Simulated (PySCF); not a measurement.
This PySCF input asks for the NMR shieldings of `B[C@@]1(C)CC[C@@H](CCl)O1`, C₆H₁₂BClO; the geometry comes from GFN2-xTB.

```python
import basis_set_exchange as bse
import numpy as np
from pyscf import gto, dft
from pyscf.prop import nmr

atoms = """
B    -1.854424   -1.157151    1.136427
C    -0.990395   -0.268170    0.152129
C    -1.926990    0.187511   -0.993860
C    -0.332027    0.963485    0.809624
C     0.887402    1.213679   -0.073535
C     1.272759   -0.204112   -0.510197
C     2.319792   -0.832180    0.416495
Cl    3.891581   -0.028585    0.231709
O     0.105821   -0.996303   -0.441162
H    -2.672141   -0.629588    1.779659
H    -1.683704   -2.307319    1.195410
H    -2.303064   -0.685537   -1.520902
H    -2.767236    0.752824   -0.600919
H    -1.377791    0.803098   -1.702219
H    -1.010817    1.811491    0.848327
H    -0.019764    0.721467    1.826881
H     1.701086    1.706977    0.453776
H     0.620518    1.818268   -0.940209
H     1.656930   -0.229569   -1.538716
H     2.452645   -1.883810    0.164967
H     2.020898   -0.739533    1.460547
"""
names = dict.fromkeys(["B", "C", "Cl", "O", "H"], "pcSseg-1")
basis = {el: gto.basis.parse(bse.get_basis(n, elements=[el], fmt="nwchem")) for el, n in names.items()}
mol = gto.M(atom=atoms, basis=basis, charge=0, verbose=0)
mf = dft.RKS(mol, xc="PBE0")
mf.grids.level = 2
mf.grids.alignment = dft.numint.BLKSIZE   # the property module wants whole blocks of grid points
mf.conv_tol = 1e-9
mf.kernel()

calc = nmr.RKS(mf)   # GIAO
C = mf.mo_coeff
Co = C[:, mf.mo_occ > 0]
resp = mf.gen_response(singlet=True, hermi=2)
def vind(x):   # induced exchange potential for any number of trial vectors
    d = np.einsum("pi,xij,qj->xpq", C, 2 * x.reshape(-1, C.shape[1], Co.shape[1]), Co, optimize=True)
    return np.einsum("xpq,pi,qj->xij", resp(d - d.transpose(0, 2, 1)), C, Co, optimize=True).ravel()
mo1, _ = nmr.rhf.solve_mo1(calc, with_cphf=vind)
sigma = calc.kernel(mo1)
for i, s in enumerate(sigma):   # ppm
    print("%2d %-2s %9.2f" % (i, mol.atom_pure_symbol(i), np.trace(s) / 3))
```

Question: What does it print?

Answer: 
```
 0 B      13.56
 1 C      95.08
 2 C     167.23
 3 C     156.41
 4 C     157.97
 5 C     102.89
 6 C     136.44
 7 Cl    893.34
 8 O     231.44
 9 H      24.22
10 H      23.89
11 H      30.68
12 H      31.04
13 H      30.20
14 H      30.06
15 H      29.95
16 H      29.53
17 H      29.35
18 H      27.29
19 H      28.24
20 H      28.86
```

These numbers come from an equivalent density-fitted implementation of the same equations, which agrees with the script to about 0.01 ppm for H and up to a few tenths of a ppm for heavy atoms, so last digits may differ.

Size and cost of the density-fitted run: 220 basis functions, 95 s wall time on 1 thread of an Arm Neoverse N1, shared host; peak memory 0.97 GiB.
